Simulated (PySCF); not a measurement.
**Electric field gradients of Tc(NCO)(CO)5 (SMILES O=C=[N][Tc](<-[C-]#[O+])(<-[C-]#[O+])(<-[C-]#[O+])(<-[C-]#[O+])<-[C-]#[O+])**

Bonds: Tc1-N2 2.080 Å, Tc1-C5 1.936 Å, Tc1-C7 2.001 Å, Tc1-C9 2.000 Å, Tc1-C11 2.000 Å, Tc1-C13 2.001 Å, N2-C3 1.191 Å, C3-O4 1.184 Å, C5-O6 1.146 Å, C7-O8 1.134 Å, C9-O10 1.134 Å, C11-O12 1.134 Å, C13-O14 1.134 Å.

Method: field gradients with picture change at PBE0/pcSseg-1 (x2c-TZVPall-2c with s functions decontracted on Tc), spin–orbit X2C-1e with SNSO screening, gas phase, Gaussian nuclear model, structure from PBE0-D3(BJ)/def2-SVP; PySCF 2.14 with density-fitted X2C routines.

Quadrupole moments (barn): 99Tc -0.129, 17O -0.02558, 14N 0.02044. Density functionals give field gradients at transition metals only roughly, most of all for d10 centres.

**Question.** Give Vzz, the asymmetry η and eQq/h.

**Answer.** 
| nucleus | atoms | Vzz (au) | η | eQq/h (MHz) |
| --- | --- | --- | --- | --- |
| 99Tc | Tc1 | -0.343 | 0.01 | 10.39 |
| 17O | O4 | 0.924 | 0.00 | -5.55 |
| 17O | O6 | -0.173 | 0.01 | 1.04 |
| 17O | O8/O10/O12/O14 | -0.364 | 0.09 | 2.19 |
| 14N | N2 | 0.379 | 0.00 | 1.82 |

**Question.** What do the heavy atoms' gradients become without picture change?

**Answer.** 
```csv
atoms,with picture change,without
Tc1,-0.343,-0.348
```

Vzz in au. Without picture change the untransformed operator acts on decoupled orbitals, whose amplitude near the nucleus is too large.

The PySCF run behind this (14 atoms in its input) took 12 min on one thread of Arm Neoverse V2, with a peak memory of 2.3 GiB. The host was shared with other jobs, which can slow a run.
